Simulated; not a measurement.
Reaction (substitution at a C–N bond): `NC[NH][AlH2]` + H–F → `FC[NH][AlH2]` + NH₃

Gas-phase electronic energies from the program, PBE0-D4/def2-TZVP geometries. CCSD(T)/CBS is the MP2 limit (def2-TZVPP, def2-QZVPP) plus CCSD(T) − MP2 in def2-TZVPP, frozen cores. This one scheme is used for every species. DFT in def2-TZVPP. Each species was taken in one conformer, which may not be the lowest.

`NC[NH][AlH2]`:

```xyz
11

N    -1.621    0.346    0.832
C    -0.793   -0.390   -0.107
N     0.300    0.424   -0.564
Al    2.035    0.089   -0.472
H    -2.460   -0.173    1.059
H    -1.113    0.513    1.693
H    -1.447   -0.686   -0.939
H    -0.365   -1.318    0.304
H    -0.043    1.296   -0.946
H     2.479   -1.269    0.212
H     3.028    1.166   -1.072
```

H–F:

Z-matrix (Å, degrees):
```
F
H 1 0.920
```

`FC[NH][AlH2]`:

```xyz
9

F     2.121    0.323   -0.272
C     0.856    0.884   -0.062
N    -0.172    0.054   -0.550
Al   -1.129   -1.111    0.400
H     0.881    1.858   -0.559
H     0.756    1.020    1.019
H    -0.250    0.090   -1.556
H    -2.150   -2.026   -0.387
H    -0.913   -1.092    1.966
```

NH₃:

```xyz
4

N     0.188   -0.208   -0.025
H     0.435    0.591   -0.596
H    -0.738   -0.503   -0.309
H     0.115    0.121    0.930
```

CCSD(T)/CBS gives -5.5 kJ/mol.

**Question.** Another level gave -18.6 kJ/mol. Which?
A. SCS-MP2/def2-TZVPP
B. r2SCAN/def2-TZVPP
C. BLYP/def2-TZVPP
D. PBE-D4/def2-TZVPP

**Answer.** B. r2SCAN -18.6, SCS-MP2/def2-TZVPP -7.8, BLYP -25.6, PBE-D4 -12.9 kJ/mol.

Largest T1 diagnostic among the species: 0.012.

The D4 term adds +5.4 kJ/mol with B3LYP and +2.9 kJ/mol with PBE0; it sums over pairs of atoms, weighted by their polarisabilities, and B3LYP, whose exchange is more repulsive, gets the larger term. From PBE to PBE0 (25 % exact exchange), in def2-TZVPP and without D4, ΔE moves by +3.2 kJ/mol. At CCSD(T), def2-SVP lies −3.8 kJ/mol from the extrapolated value and def2-TZVPP −2.4 kJ/mol.

B3LYP here is the variant with VWN-RPA as its local correlation; programs differ in this.

CCSD(T)/CBS has its own doubt, a few kJ/mol and more with outer-core shells, so smaller differences from it don't rank the levels.

Wall-clock times of runs on species here (2 to 11 atoms): PBE0-D4/def2-TZVPP single point (4 runs), 0.15 to 4.1 s each; CCSD(T)/def2-SVP single point (4 runs), 0.15 to 4.5 s each; CCSD(T)/def2-QZVPP single point (2 runs), 0.75 to 10 s each; PBE0-D4/def2-TZVP relaxation (4 runs), 0.76 to 29 s each; CCSD(T)/def2-TZVPP single point (4 runs), 0.25 s to 8.6 min each; PBE0-D4/def2-TZVP vibrational analysis (4 runs), 1.2 s to 3.2 min each. They ran on 2 threads of various AMD EPYC and Arm Neoverse processors (where recorded). Some hosts were shared with other jobs. The program was a development build.
